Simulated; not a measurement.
Calculated with an electronic-structure code (gas phase, PBE0-D4/def2-TZVP geometries, no zero-point term in ΔE). CBS: MP2 limit from def2 TZ/QZ plus the TZ coupled-cluster correction, frozen cores. Functionals use def2-TZVPP. One conformer a species, not always the lowest.

Consider the formal exchange of groups at the Al–C bond: `[BH2][Al]([CH3])[CH2]C` + `NCF` → `[BH2][Al]([CH3])[NH2]` + `CCCF`.

`[BH2][Al]([CH3])[CH2]C`:

```xyz
15

B    -0.802   -1.860    1.131
Al    0.363   -0.575   -0.100
C     1.891   -1.278   -1.115
C    -0.086    1.337   -0.262
C    -1.313    1.837    0.498
H    -0.570   -2.049    2.296
H    -1.758   -2.470    0.731
H     2.546   -0.486   -1.487
H     2.499   -1.973   -0.527
H     1.535   -1.841   -1.986
H     0.806    1.903    0.044
H    -0.186    1.557   -1.334
H    -1.216    1.670    1.575
H    -1.487    2.908    0.355
H    -2.223    1.320    0.180
```

`NCF`:

Cartesian coordinates in Å:
```
N -0.078 -0.149 -0.877
C 0.291 0.143 0.443
F -0.756 -0.004 1.369
H -0.368 -1.109 -1.000
H -0.794 0.470 -1.231
H 1.083 -0.532 0.773
H 0.622 1.181 0.522
```

`[BH2][Al]([CH3])[NH2]`:

Z-matrix (Å, degrees):
```
C
Al 1 1.959
H 1 1.094 2 112.2
H 1 1.095 2 111.3 3 120.6
H 1 1.095 2 111.4 3 -120.7
N 2 1.777 1 117.7 3 -0.2
B 2 2.131 1 123.4 3 179.7
H 6 1.008 2 124.4 1 0.0
H 6 1.007 2 125.8 1 180.0
H 7 1.201 2 123.2 1 89.2
H 7 1.201 2 123.2 1 -89.1
```

`CCCF`:

Z-matrix (Å, degrees):
```
C
C 1 1.519
H 1 1.091 2 110.8
H 1 1.092 2 111.2 3 -120.1
H 1 1.094 2 111.1 3 119.8
C 2 1.507 1 113.2 3 -59.2
H 2 1.095 1 110.4 3 62.7
H 2 1.096 1 110.4 3 -179.7
F 6 1.387 2 110.4 1 62.4
H 6 1.096 2 111.3 1 -56.6
H 6 1.094 2 111.5 1 -178.4
```

| level | ΔE (kJ/mol) |
| --- | --- |
| PBE-D4 | -103.3 |
| HF/def2-TZVPP | -124.9 |
| SCS-MP2/def2-TZVPP | -122.8 |
| MP2/def2-QZVPP | -123.1 |

(1) What does CCSD(T)/CBS give? (An estimate is asked.)

Largest T1 diagnostic among the species: 0.011.

## Answers

(1) The program gave: -120.9 kJ/mol. The listed levels differ from it by 17.6, -4.0, -1.9, -2.2 kJ/mol.

From PBE to PBE0 (25 % exact exchange), in def2-TZVPP and without D4, ΔE moves by −5.2 kJ/mol.

CCSD(T)/CBS has its own doubt, a few kJ/mol and more with outer-core shells, so smaller differences from it don't rank the levels.

Wall times of runs on species here (7 to 15 atoms): PBE0-D4/def2-TZVPP single point (4 runs), 1.1 to 3.7 s each; PBE-D4/def2-TZVPP single point (4 runs), 1.1 to 3.3 s each; MP2/def2-QZVPP single point (4 runs), 6 to 34 s each; PBE0-D4/def2-TZVP relaxation (4 runs), 8 to 60 s each; PBE0-D4/def2-TZVP vibrational analysis (3 runs), 32 s to 2.2 min each; CCSD(T)/def2-TZVPP single point (4 runs), 13 s to 16 min each. They ran on 2 to 4 threads of various Arm Neoverse and Intel Xeon processors. The hosts were shared with other jobs. The program was a development build.
